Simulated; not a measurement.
Species: the praseodymium ion Pr2+. Configuration: [Kr] 4d10 4f3 5s1 5p6 5d1 (not the ground configuration). All-electron calculation, Dirac Kohn-Sham, BP86, spin-unpolarised, spherical densities, point nucleus; open shells fill j = l - 1/2 first. Program: a radial shooting solver on a logarithmic mesh with Libxc functionals.

Normalised radial functions P(r) = r R(r) (large component), r in bohr:

r	4d3/2	5s1/2	5d5/2
0.003673	0.0003	0.0968	0.0000
0.004899	0.0006	0.1154	0.0001
0.006587	0.0013	0.1335	0.0003
0.008785	0.0027	0.1467	0.0006
0.01181	0.0058	0.1496	0.0013
0.01575	0.0122	0.1341	0.0029
0.02118	0.0256	0.0903	0.0063
0.02825	0.0513	0.0151	0.0129
0.03798	0.1010	-0.0899	0.0259
0.05065	0.1851	-0.1920	0.0483
0.0681	0.3203	-0.2415	0.0848
0.09083	0.4947	-0.1730	0.1323
0.1221	0.6715	0.0352	0.1807
0.1629	0.7363	0.2743	0.1980
0.219	0.5472	0.3404	0.1435
0.2921	0.0424	0.0794	0.0002
0.3927	-0.6664	-0.3608	-0.1928
0.5238	-1.1990	-0.5130	-0.3072
0.7042	-1.2729	-0.1011	-0.2290
0.9392	-0.9242	0.5670	0.0405
1.263	-0.4597	0.9597	0.3881
1.684	-0.1571	0.8382	0.6337
2.264	-0.0319	0.4494	0.6837
3.02	-0.0037	0.1516	0.5441
4.06	-0.0002	0.0276	0.3119
5.416	0.0000	0.0026	0.1247
7.281	0.0000	0.0001	0.0302

4d3/2: eigenvalue -128.64 eV, 1 radial node at r = 0.298 bohr, <r> = 0.721 bohr, 90 % of the charge inside 1.09 bohr. 5s1/2: eigenvalue -54.417 eV, 4 radial nodes at r = 0.0296, 0.117, 0.308, 0.737 bohr, <r> = 1.49 bohr, 90 % of the charge inside 2.14 bohr. 5d5/2 (empty): eigenvalue -14.839 eV, 2 radial nodes at r = 0.292, 0.906 bohr, <r> = 2.52 bohr, 90 % of the charge inside 3.81 bohr.

The calculation behind this needed 0.17 s of wall time on one thread (processor not recorded).
